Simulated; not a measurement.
Consider the substitution at a C–S bond: `C=NCS[SiH3]` + `[OH][SbH2]` → `C=NC[O][SbH2]` + `[SiH3]S`.

Isolated molecules relaxed with PBE0-D4/def2-TZVP; ΔE leaves out vibrations. CCSD(T)/CBS adds triple-zeta CCSD(T) − MP2 to the extrapolated MP2 energy (def2 sets, frozen cores). DFT in def2-TZVPP. Elements past krypton have def2 core potentials. For Sb outer-core shells are correlated without core-valence functions, which leaves a few kJ/mol of doubt a bond. Each species was taken in one conformer, which may not be the lowest.

```tsv
species	r2SCAN energy (Eh)
`C=NCS[SiH3]`	-822.78195
`[OH][SbH2]`	-317.36228
`C=NC[O][SbH2]`	-450.06778
`[SiH3]S`	-690.07116
```

Problem. Work out ΔE.

Solution. ΔE = (-450.06778) + (-690.07116) − (-822.78195) − (-317.36228) = 0.00529 Eh = +0.14 eV. CCSD(T)/CBS gives +0.18 eV.

Largest T1 diagnostic among the species: 0.014.

In def2-TZVPP, CCSD(T) changes the Hartree–Fock value by +0.08 eV (the triples alone add +0.02 eV) and MP2 changes it by +0.16 eV.

Wall-clock times of runs on species here (5 to 12 atoms): PBE0-D4/def2-TZVPP single point (4 runs), 1.1 to 4.4 s each; CCSD(T)/def2-TZVPP single point (4 runs), 8 s to 4.2 min each. They ran on 2 to 4 threads of various Arm Neoverse and Intel Xeon processors (where recorded). Some hosts were shared, and the program was a development build.
